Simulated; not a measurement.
CHAgOS⁺, that is Ag(CO)(SH) with one electron fewer. The state is a doublet with charge 1. Geometry B3LYP-D4/def2-TZVP, that of the neutral singlet; atoms count from 1.

```xyz
5

Ag    0.170   -0.191    0.045
C     0.847    1.509    0.936
O     1.209    2.456    1.423
S    -0.550   -2.155   -0.949
H    -1.676   -1.619   -1.455
```

In the def2 sets Ag takes a core potential; there is no spin–orbit coupling.

Q: Estimate the Mulliken populations from the PBE0/def2-TZVP orbitals of the program.

A: 
| atom | charge (e) | spin (α − β) | d electrons |
| --- | --- | --- | --- |
| Ag1 | 0.39 | 0.02 | 9.73 |
| C2 | 0.14 | 0.00 | – |
| O3 | 0.12 | 0.00 | – |
| S4 | 0.12 | 1.01 | – |
| H5 | 0.24 | -0.03 | – |
Mulliken values depend strongly on the basis.

Q: Where does the spin sit?

A: Summed by element: Ag 0.02, C 0.00, O 0.00, S 1.01, H -0.03, of 1 unpaired in all. Largest on single atoms: S4 1.01, H5 -0.03, Ag1 0.02.

Q: And the Mayer bond orders between heavy atoms (over 0.3)?

A: Ag1–C2 0.67 (2.04 Å); Ag1–S4 0.82 (2.32 Å); C2–O3 2.52 (1.12 Å).
